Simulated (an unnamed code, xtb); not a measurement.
System: I2, net charge 1, doublet state. SMILES: I[I+]

Atoms: I1, I2. Bonds: I1-I2.

Optimised bond lengths (Å) and angles (degrees) at several levels: GFN-FF with xtb; B3LYP-D3(BJ)/def2-TZVP with the unnamed code; wB97X-V/def2-TZVP with the unnamed code.

```json
[
 {"coordinate": "I1-I2", "GFN-FF": "2.767", "B3LYP-D3(BJ)/def2-TZVP": "2.607", "wB97X-V/def2-TZVP": "2.548"}
]
```
